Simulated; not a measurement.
Consider the formal exchange of groups at the Si–C bond: `F[SiH2]NC[SiH3]` + `BCCO` → `BCC(O)[SiH3]` + `CN[SiH2]F`.

Program: an electronic-structure code. Geometries: PBE0-D4/def2-TZVP. ΔE: electronic, gas phase. CCSD(T)/CBS is the MP2 limit (def2-TZVPP, def2-QZVPP) plus CCSD(T) − MP2 in def2-TZVPP, frozen cores. Functionals use def2-TZVPP. One conformer a species, not always the lowest.

`F[SiH2]NC[SiH3]`:

```xyz
13

F     0.674    0.054    2.659
Si   -0.213   -0.817    1.644
N    -1.081    0.091    0.504
C    -0.570    0.798   -0.658
Si    1.020    0.131   -1.434
H     0.749   -1.692    0.937
H    -1.203   -1.544    2.468
H    -1.999    0.404    0.781
H    -0.388    1.862   -0.445
H    -1.314    0.774   -1.464
H     0.860   -1.275   -1.886
H     1.294    0.998   -2.611
H     2.169    0.216   -0.495
```

`BCCO`:

Cartesian coordinates in Å:
```
B -0.746 1.099 -1.086
C -0.522 -0.092 -0.119
C 0.862 -0.272 0.470
O 1.039 -1.504 1.141
H 0.176 1.710 -1.551
H -1.855 1.394 -1.424
H -0.759 -0.968 -0.753
H -1.298 -0.120 0.659
H 1.097 0.569 1.138
H 1.610 -0.262 -0.326
H 0.396 -1.554 1.853
```

`BCC(O)[SiH3]`:

```xyz
14

B    -1.438    1.770    0.352
C    -0.965    0.288    0.322
C     0.490    0.092   -0.066
O     0.614    0.616   -1.393
Si    1.045   -1.723   -0.021
H    -2.604    2.039    0.294
H    -0.648    2.656    0.515
H    -1.621   -0.343   -0.290
H    -1.127   -0.062    1.357
H     1.110    0.681    0.627
H     1.539    0.602   -1.651
H     0.122   -2.554   -0.838
H     1.063   -2.236    1.378
H     2.420   -1.829   -0.587
```

`CN[SiH2]F`:

Cartesian coordinates in Å:
```
C -0.709 -0.528 1.096
N -0.540 0.304 -0.077
Si 0.831 0.340 -1.069
F 2.084 1.135 -0.456
H -0.499 0.004 2.031
H -1.724 -0.932 1.151
H -0.024 -1.378 1.041
H -1.201 1.062 -0.138
H 0.471 1.042 -2.321
H 1.310 -1.049 -1.258
```

| level | ΔE (kcal/mol) |
| --- | --- |
| PBE-D4 | 0.4 |
| HF/def2-TZVPP | 0.3 |
| MP2/def2-TZVPP | -0.1 |
| SCS-MP2/def2-TZVPP | -0.1 |
| HF/def2-QZVPP | 0.4 |
| MP2/def2-QZVPP | 0.0 |
| HF/CBS(def2) | 0.4 |
| CCSD/CBS(def2) | 0.3 |

What does CCSD(T)/CBS give? (An estimate is asked.)

The calculation gave: +0.1 kcal/mol. The listed levels differ from it by 0.3, 0.2, -0.2, -0.2, 0.3, -0.1, 0.3, 0.2 kcal/mol.

Largest T1 diagnostic among the species: 0.011.

CCSD(T)/CBS has its own doubt, a few kJ/mol and more with outer-core shells, so smaller differences from it don't rank the levels.

Wall times of runs on species here (10 to 14 atoms): PBE-D4/def2-TZVPP single point (4 runs), 1.6 to 3.7 s each on 2 to 4 threads; PBE0-D4/def2-TZVPP single point (4 runs), 1.6 to 4.5 s each on 2 to 4 threads; MP2/def2-QZVPP single point (4 runs), 15 to 54 s each on 2 to 4 threads; PBE0-D4/def2-TZVP relaxation (4 runs), 19 to 43 s each on 2 to 4 threads; CCSD(T)/def2-TZVPP single point (4 runs), 12 s to 5.7 min each on 2 to 4 threads, plus one NVIDIA H100 GPU for one of the runs; PBE0-D4/def2-TZVP vibrational analysis (2 runs), 74 s to 3.2 min each on 2 threads. They ran on various AMD EPYC, Arm Neoverse and Intel Xeon processors (where recorded). Some hosts and some GPUs were shared with other jobs. The program was a development build.
